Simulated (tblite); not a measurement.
All values are computed: GFN2-xTB (tblite) harmonic vibrations without scaling, gas phase. The method is semi-empirical: single wavenumbers can be off by several per cent or more. Modes of hydrogen on phosphorus and silicon can be 10 to 20 % off. One conformer each. Thermal functions are those of the rigid rotor and harmonic oscillator, without mixing of conformers.

Question: Order these by their ideal-gas entropy at 298.15 K and 1 bar, highest first (J/(mol K)).
A. `FCC[SiH2]F`
B. `C[C@@H]([SiH2]F)[SiH2]CCl`
C. `C1(CO)CC1`
D. `CCOC=C`
E. `C#CCP(C)[SiH2]C`
F. `Fc1snnc1[SiH3]`
G. `CC1=CC[Si@@H](P)C1`

Answer: B (447.4), E (439.3), G (407.4), F (371.8), A (347.5), D (321.3), C (310.5).

```json
{"SMILES": "C[C@@H]([SiH2]F)[SiH2]CCl", "atoms": "17", "mass (u)": "156.00", "symmetry number": "1", "modes under 300 cm⁻¹": "9", "ZPE (kJ/mol)": "310.5", "S translation (J/(mol K))": "171.8", "S rotation": "125.7", "S vibration": "150.0", "S": "447.4", "Cp": "172.6"}
{"SMILES": "C#CCP(C)[SiH2]C", "atoms": "18", "mass (u)": "130.04", "symmetry number": "1", "modes under 300 cm⁻¹": "10", "ZPE (kJ/mol)": "358.2", "S translation (J/(mol K))": "169.6", "S rotation": "121.3", "S vibration": "148.4", "S": "439.3", "Cp": "177.3"}
{"SMILES": "CC1=CC[Si@@H](P)C1", "atoms": "18", "mass (u)": "130.04", "symmetry number": "1", "modes under 300 cm⁻¹": "6", "ZPE (kJ/mol)": "367.0", "S translation (J/(mol K))": "169.6", "S rotation": "121.4", "S vibration": "116.4", "S": "407.4", "Cp": "156.4"}
{"SMILES": "Fc1snnc1[SiH3]", "atoms": "10", "mass (u)": "133.98", "symmetry number": "1", "modes under 300 cm⁻¹": "4", "ZPE (kJ/mol)": "125.8", "S translation (J/(mol K))": "169.9", "S rotation": "119.5", "S vibration": "82.3", "S": "371.8", "Cp": "120.7"}
{"SMILES": "FCC[SiH2]F", "atoms": "11", "mass (u)": "96.02", "symmetry number": "1", "modes under 300 cm⁻¹": "4", "ZPE (kJ/mol)": "199.0", "S translation (J/(mol K))": "165.8", "S rotation": "111.8", "S vibration": "69.9", "S": "347.5", "Cp": "104.7"}
{"SMILES": "C=COCC", "atoms": "13", "mass (u)": "72.06", "symmetry number": "1", "modes under 300 cm⁻¹": "4", "ZPE (kJ/mol)": "290.4", "S translation (J/(mol K))": "162.2", "S rotation": "106.4", "S vibration": "52.7", "S": "321.3", "Cp": "97.5"}
{"SMILES": "OCC1CC1", "atoms": "13", "mass (u)": "72.06", "symmetry number": "1", "modes under 300 cm⁻¹": "2", "ZPE (kJ/mol)": "294.6", "S translation (J/(mol K))": "162.2", "S rotation": "106.3", "S vibration": "42.0", "S": "310.5", "Cp": "91.3"}
```

Entropies and Cp are for 298.15 K and 1 bar.

Time and hardware: 4 of the runs behind this (GFN2-xTB harmonic vibrations; inputs of 11 to 18 atoms) took 0.2 to 1.2 s of wall time each, on one thread of Arm Neoverse N1 or Arm Neoverse V1. The hosts were shared with other jobs.
